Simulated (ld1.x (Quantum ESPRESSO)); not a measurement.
# Building the ultrasoft potential for caesium (PBE, scalar-relativistic).

ld1.x (Quantum ESPRESSO) 7.5 input, shortened:

```
&input
   title='Cs', zed=55., rel=1, dft='PBE', iswitch=3,
   config='[Xe] 5d0 6s1 6p0'
 /
 &inputp
   pseudotype=3, tm=.true., lloc=-2, rcloc=3.50,
   nlcc=.true., rcore=2.80,
   which_augfun='PSQ', rmatch_augfun_nc=.true.
 /
6
6S  1  0   1.00   0.00  3.50  3.90  0.0
6S  1  0   0.00   1.20  3.50  3.90  0.0
5P  2  1   6.00   0.00  3.50  4.00  0.0
6P  3  1   0.00   0.00  3.50  4.00  0.0
5D  3  2   0.00   0.00  3.40  4.40  0.0
5D  3  2   0.00   0.35  3.40  4.40  0.0
 &test
   configts(1)='5p6 5d0 6s1 6p0'
 /
```

All-electron outer shells of the reference configuration (PBE, scalar-relativistic, ld1.x):

```csv
shell,level (eV),outermost node (bohr),outermost maximum (bohr)
4d,-74.25,0.33,0.72
5s,-26.73,0.82,1.54
5p,-13.52,0.89,1.79
6s,-2.09,2.11,4.80
6p,-0.74,2.61,6.72
5d,-0.38,1.06,3.51
```

Question: Is a potential produced?

Answer: No. ld1.x (Quantum ESPRESSO) 7.5 stopped with "run_pseudo: Errors in PS-KS equation": the pseudo-atom solver did not find the valence states with the expected number of nodes, which is the usual sign of a ghost state. Before that it printed "Warning: n=1, l=0 expected 0 nodes, found 1".

Run time: the calculation behind this lasted 0.53 s of wall time on one thread (processor not recorded).
